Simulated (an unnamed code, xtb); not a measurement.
One start, two levels: H6NSi2 (intended: SMILES [SiH3][N][SiH3]), positions of Si1 and N2 exchanged.

```xyz
9

Si    -0.1372    -0.0907    -0.1146
N      0.1309     1.2294    -1.1283
Si    -0.1337    -1.2313     1.1244
H      0.6196     0.7131    -2.4143
H     -1.1518     1.9190    -1.3143
H      1.1198     2.1468    -0.5522
H      1.0266    -1.0533     2.0072
H     -0.0941    -2.5630     0.5040
H     -1.3802    -1.0700     1.8882
```
Charge 0, spin multiplicity 2.

With GFN2-xTB as run in xtb 6.7.1 the first stationary point (minimum) lies 459.9 kcal/mol below the start; it ends as a unit of H3Si2 + H3N held by a long Si1···N2 bond of 2.39 Å; point group Cs.

**Question.** What does B3LYP (VWN5)/def2-TZVP, unrestricted as run in the unnamed code give from the same start?

**Answer.** The same H3N–Si–SiH3 arrangement, but with a shorter Si1–N2 contact that counts as a bond: the first stationary point (minimum) lies 275.4 kcal/mol below the start; it keeps the atom order of the swapped start (against the intended structure: lost Si1–H4, Si1–H5, Si1–H6, N2–Si3; formed Si1–Si3, N2–H4, N2–H5, N2–H6); point group Cs.
Distances (Å): Si1–N2 2.106, Si1–Si3 2.393, N2–H4 1.016, N2–H5 1.017, N2–H6 1.017, Si3–H7 1.500, Si3–H8 1.489, Si3–H9 1.500; angles (°): N2–Si1–Si3 89.6, Si1–N2–H4 109.1, Si1–N2–H5 111.8, Si1–N2–H6 111.7, H4–N2–H5 108.1, H4–N2–H6 108.1, H5–N2–H6 107.9, Si1–Si3–H7 114.3, Si1–Si3–H8 110.5, Si1–Si3–H9 114.7, H7–Si3–H8 106.5, H7–Si3–H9 103.8, H8–Si3–H9 106.4. GFN2-xTB: Which piece holds the spin is not read from the run.
GFN2-xTB: This xTB method has no spin polarisation; the multiplicity only sets the occupations.
B3LYP (VWN5): Another start of this set ends 15.1 kcal/mol lower at this level (the intended structure, SMILES [SiH3][N][SiH3]).
B3LYP (VWN5): <S²> = 0.76. Bonds are judged by distance (1.2 times the sum of covalent radii, 1.32 for bridging hydrogen, 1.5 where pieces are held stiffly; atoms across a flat four-ring of two O, N, S or halogen bridges, and doubly bridged s-block atoms, are not joined).
